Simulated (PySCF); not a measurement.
Predicted microwave data (PBE0/pcSseg-1 in PySCF (dipole) on a GFN2-xTB geometry, gas phase) for one isomer of C3H16Si4:

| Quantity | Value |
| --- | --- |
| Rotational constants | A = 1180, B = 681.1, C = 457.0 MHz |
| Dipole components | \|μa\| = 0.46 D, \|μb\| = 0.56 D, \|μc\| = 0.18 D |
| Inertial defect | -64.41 u·Å² |
| κ | -0.38 |

Question: Which candidate fits, each taken in the one conformer that was computed?
A. `CC(C)[Si]([SiH3])([SiH3])[SiH3]`
B. `[CH3:1][CH2:2][CH2:3][SiH2:4][SiH2:5][SiH2:6][SiH3:7]` with C1–C2–C3–Si4 180°, C2–C3–Si4–Si5 180°, C3–Si4–Si5–Si6 -177°, Si4–Si5–Si6–Si7 57°
C. `[CH3:1][SiH2:2][CH2:3][C@@H:4]([SiH3:5])[SiH2:6][SiH3:7]` with C1–Si2–C3–C4 174°, Si2–C3–C4–Si5 73°, C3–C4–Si6–Si7 56°
D. `[CH3:1][Si@@H:2]([CH2:3][SiH3:4])[CH:5]([SiH3:6])[SiH3:7]` with C1–Si2–C3–Si4 -63°, C1–Si2–C5–Si6 -57°
E. `[CH3:1][CH:2]([CH3:3])[SiH2:4][SiH2:5][SiH2:6][SiH3:7]` with C1–C2–Si4–Si5 -173°, C2–Si4–Si5–Si6 31°, Si4–Si5–Si6–Si7 59°
F. `[CH3:1][SiH2:2][C@H:3]([SiH3:4])[SiH2:5][CH2:6][SiH3:7]` with C1–Si2–C3–Si4 66°, Si2–C3–Si5–C6 -56°, C3–Si5–C6–Si7 -55°

Answer: C. It is C[SiH2]C[C@@H]([SiH3])[SiH2][SiH3], an asymmetric top, point group C1. The candidates at the same level (rigid rotor, commonest isotopes):

```csv
SMILES,A (MHz),B (MHz),C (MHz),μa (D),μb (D),μc (D),Δ (u·Å²),point group,rotor
C[SiH2]C[C@@H]([SiH3])[SiH2][SiH3],1180,681.1,457.0,0.46,0.56,0.18,-64.41,C1,asymmetric top
C[Si@@H](C[SiH3])C([SiH3])[SiH3],1515,635.8,550.6,0.26,0.57,0.19,-210.60,C1,asymmetric top
CC(C)[SiH2][SiH2][SiH2][SiH3],1410,618.0,538.2,0.31,0.39,0.42,-237.24,C1,asymmetric top
CC(C)[Si]([SiH3])([SiH3])[SiH3],936.6,907.5,807.0,0.96,0.01,0.67,-470.21,near Cs,asymmetric top
C[SiH2][C@H]([SiH3])[SiH2]C[SiH3],1442,676.9,577.0,0.16,0.53,0.49,-221.21,C1,asymmetric top
CCC[SiH2][SiH2][SiH2][SiH3],2623,356.0,327.4,1.00,0.15,0.15,-68.89,C1,near-prolate asymmetric top
```

`CCC[SiH2][SiH2][SiH2][SiH3]` has A 122 % too high; `CC(C)[Si]([SiH3])([SiH3])[SiH3]` has C 77 % too high; `CC(C)[SiH2][SiH2][SiH2][SiH3]` has A 19 % too high; `C[SiH2][C@H]([SiH3])[SiH2]C[SiH3]` has C 26 % too high; `C[Si@@H](C[SiH3])C([SiH3])[SiH3]` has A 28 % too high. No structure here is proved a minimum.

Timing: 6 timed runs behind this (PBE0/pcSseg-1 NMR shielding; inputs of 23 atoms) took 46 s to 1.9 min of wall time each (median 79 s), on one thread of various Arm Neoverse processors. The hosts were shared with other jobs.
